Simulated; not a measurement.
The gradient vanishes at this geometry of [W(O)2(OH)2]+.

```xyz
7

W      0.2924    -0.0350     0.0932
O      1.4481     0.7388    -0.8543
O      1.3941    -0.7898     1.3442
O     -0.6118    -1.3056    -0.8315
H     -0.6349    -1.8155    -1.6523
O     -0.8597     1.1362     0.8603
H     -1.0281     2.0709     1.0405
```
Charge +1, spin multiplicity 2.

Question: Is this stationary point a minimum or a saddle point for PBE0/def2-TZVP with def2 ECPs, unrestricted as run? Give the evidence from the Hessian.

Answer: Minimum. Harmonic wavenumbers (cm⁻¹): 197, 206, 225, 226, 246, 350, 354, 440, 458, 640, 848, 855 (the lowest ones). No other multiplicity that converged ends lower. At this point <S²> = 0.78. Spin–orbit coupling is left out, which matters for heavy atoms.
